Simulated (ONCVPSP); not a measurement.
Reading a pseudo-wave (francium (Fr))

Columns: radius, all-electron u(r) and pseudo u(r) of the 6s shell (level -29.32 eV) of francium in the configuration [Xe] 4f14 5d10 6s2 6p6 7s0.5 7p0.5; PBEsol, scalar-relativistic, ONCV scheme, ONCVPSP 4.0.1.

```
r (bohr)  all-electron  pseudo
   0.200        0.1254  0.0957
   0.400       -0.0227  0.2042
   0.600       -0.4857  0.3311
   0.800       -0.2009  0.4713
   1.000        0.2960  0.6094
   1.200        0.6694  0.7250
   1.400        0.8576  0.8000
   1.600        0.9007  0.8242
   1.800        0.8543  0.7982
   2.000        0.7618  0.7320
   2.200        0.6524  0.6408
   2.400        0.5432  0.5402
   2.600        0.4431  0.4427
   2.800        0.3558  0.3558
   3.000        0.2824  0.2823
   3.200        0.2219  0.2219
   3.400        0.1732  0.1731
   3.600        0.1343  0.1343
   3.800        0.1036  0.1036
   4.000        0.0797  0.0797
   4.200        0.0610  0.0610
   4.400        0.0467  0.0466
   4.600        0.0356  0.0356
   4.800        0.0271  0.0271
   5.000        0.0206  0.0206
   5.200        0.0156  0.0156
```

Task: How many radial nodes do the two functions have?

Result: The all-electron 6s function has n − l − 1 = 5 (the table is too coarse to show those close to the nucleus); the pseudo-wave has 0, since the states of the same l below it are removed with the core.

Task: At about which radius was the pseudo-wave matched?

Result: 2.85 bohr. The columns agree to 0.0005 from 2.60 bohr on; several derivatives are matched, so the curves merge somewhat inside the radius.

Task: Is the pseudo-wave norm-conserving?

Result: Yes: the ONCV scheme keeps the norm inside the radius equal to the all-electron one, which fixes the energy derivative of the logarithmic derivative at the level.

Cost: the ONCVPSP run behind this took 6.6 s on one thread (processor not recorded).
